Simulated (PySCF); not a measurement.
An unknown is described by computed data only.

Formula: C7H15OPS.

- NMR, other nuclei: isotropic shieldings of nuclei other than C and H, by class: 212 (1 O), 307 (1 P), 570 (1 S) ppm [GIAO KT2/pcSseg-1]
- 13C NMR: chemical shifts (computed TMS as zero) by class: 130.0 (1 C), 115.3 (1 C), 39.3 (1 C), 32.2 (1 C), 21.0 (1 C), 20.6 (1 C), 9.6 (1 C) ppm [GIAO KT2/pcSseg-1]
- Rotational structure: rotational constants A, B, C: 1.761, 0.576, 0.504 GHz [PBE0-D3(BJ)/def2-SVP]
- 1H NMR: chemical shifts (computed TMS as zero) by class: 6.13 (1 H), 5.27 (1 H), 5.15 (1 H), 2.60 (3 H), 2.52 (1 H), 2.49 (1 H), 2.26 (1 H), 2.12 (1 H), 2.06 (1 H), 1.76 (1 H), 0.75 (3 H) ppm [GIAO KT2/pcSseg-1]
- Dipole: 2.70 D [KT2/pcSseg-1]

Electronic properties: PySCF, gas phase, density fitting. Levels stand in brackets. One conformer (not necessarily the lowest) at the PBE0-D3(BJ)/def2-SVP geometry, without solvent, vibrations or thermal averaging. NMR classes are plain means over equivalent atoms (diastereotopic ones count apart unless rotation or inversion swaps them), as if these changed places fast.

Task: What is the compound? Reason from the data.

Result: Numbering: `[CH2:1]=[CH:2][CH2:3][P@:4](=[O:5])([CH2:6][CH3:7])[CH2:8][S:9][CH3:10]`. 7 carbons fall into 7 classes; from least to most shielded: alkene CH carbon [C2] (130.0 ppm), terminal =CH2 carbon [C1] (115.3 ppm), sp3 carbon bound to phosphorus [C3] (39.3 ppm), sp3 carbon bound to sulfur [C8] (32.2 ppm), S-methyl carbon [C10] (21.0 ppm), sp3 carbon bound to phosphorus [C6] (20.6 ppm), methyl carbon [C7] (9.6 ppm). Hydrogen classes from least to most shielded: 1 H on an alkene CH carbon, C2 (6.13 ppm), 1 H on a terminal =CH2 carbon, C1 (5.27 ppm), 1 H on a terminal =CH2 carbon, C1 (5.15 ppm), 3 H on an S-methyl carbon, C10 (2.60 ppm, a mean of values up to 2.6 ppm apart in this geometry), 1 H on an sp3 carbon bound to phosphorus, C3 (2.52 ppm), 1 H on an sp3 carbon bound to phosphorus, C6 (2.49 ppm), 1 H on an sp3 carbon bound to sulfur, C8 (2.26 ppm), 1 H on an sp3 carbon bound to phosphorus, C3 (2.12 ppm), 1 H on an sp3 carbon bound to sulfur, C8 (2.06 ppm), 1 H on an sp3 carbon bound to phosphorus, C6 (1.76 ppm), 3 H on a methyl carbon, C7 (0.75 ppm, a mean of values up to 0.6 ppm apart in this geometry). The other shieldings belong to: 212 ppm, phosphoryl oxygen [O5]; 307 ppm, phosphoryl phosphorus [P4]; 570 ppm, sulfide sulfur [S9]. The optimised geometry has point group C1 and is an asymmetric top. Structure: `C=CC[P@](=O)(CC)CSC`. Computed isomers that give other values at the same levels: `OCP1(=S)CCCCCC1` (rotational constant A: 1.501 GHz; this holds for the one conformer computed). The assignments are read from this structure; whether some other isomer fits the data as well wasn't checked. The mirror image fits equally.

Wall-clock times with 25 atoms in the input: KT2/pcSseg-1 NMR shielding, 2.5 min; PBE0-D3(BJ)/def2-SVP geometry optimisation (2 runs), 5.1 to 6.3 min each. They ran on one thread of Arm Neoverse N1 or Arm Neoverse V1. Each time covers all that its run computed. The hosts were shared with other jobs.
